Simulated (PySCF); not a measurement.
NMR data sheet: C$_{2}$H$_{9}$NSi$_{3}$

```yaml
Formula: C2H9NSi3
SMILES: N#CC([SiH3])([SiH3])[SiH3]
Point_group_of_the_computed_structure: C3v
Degrees_of_unsaturation: 2
Carbon_signals: 2
Proton_signals: 1
```

Numbering as in the mapped SMILES `[N:1]#[C:2][C:3]([SiH3:4])([SiH3:5])[SiH3:6]`. Each H is labelled by its parent atom.

How the numbers were obtained: GIAO PBE0/pcSseg-1 shieldings, GFN2-xTB structure, in PySCF 2.14 (relativity neglected, isolated molecule, rapidly exchanging positions averaged, one conformer).

References, each an isolated molecule treated in the same way: ¹H (σ = 31.72 ppm) and ¹³C (σ = 186.93 ppm) and ²⁹Si (σ = 349.16 ppm) vs TMS; ¹⁵N (σ = 267.73 ppm) vs NH3.

```tsv
carbon	δC, type	δH (multiplicity)	HMBC from (2–3 bonds)	span of the C tensor (ppm)
C2	124.9, C	–	H(Si4)/H(Si5)/H(Si6)	350
C3	-19.5, C	–	H(Si4)/H(Si5)/H(Si6)	40
```

Other nuclei:
| atoms | nucleus | environment | δ (ppm) | σ (ppm) |
| --- | --- | --- | --- | --- |
| H(Si4)/H(Si5)/H(Si6) | ¹H | hydrogen on a silicon bonded to C | 4.24 | 27.48 |
| Si4/Si5/Si6 | ²⁹Si | silicon bonded to C, 3 H | -58.6 | 407.8 |
| N1 | ¹⁵N | nitrile nitrogen | 289.2 | -21.4 |

- Carbon types of the structure: 2 × C, leaving 9 H on heteroatoms.
- δC 124.9: nitrile carbon; typical of a nitrile.
- δC -19.5: fully substituted sp3 carbon bonded to 3 Si, α to a nitrile; an electropositive neighbour leaves it electron-rich and shielded.
- δH 4.24: hydrogen on a silicon bonded to C.

Shifts are as computed. Against solution values, carbons near 30 ppm lie about +3 ppm off and those near 130 ppm about +5 ppm. Of 1211 compounds with measured shifts, 218 miss one by over three times the rms of a fit or turn the order of signals round; such compounds aren't used in these exercises. Experimental scales use liquid or dissolved standards, which lie at an offset from isolated NH3 (liquid NH3: subtract about 20 ppm). Unscaled 15N shifts of sp2 nitrogen come out 20 to 40 ppm too high even then.

The PBE0/pcSseg-1 NMR shielding run behind this (15 atoms in its input) took 26 s of wall time on one thread of Arm Neoverse V2, with a peak memory of 0.72 GiB. The host was shared with other jobs.
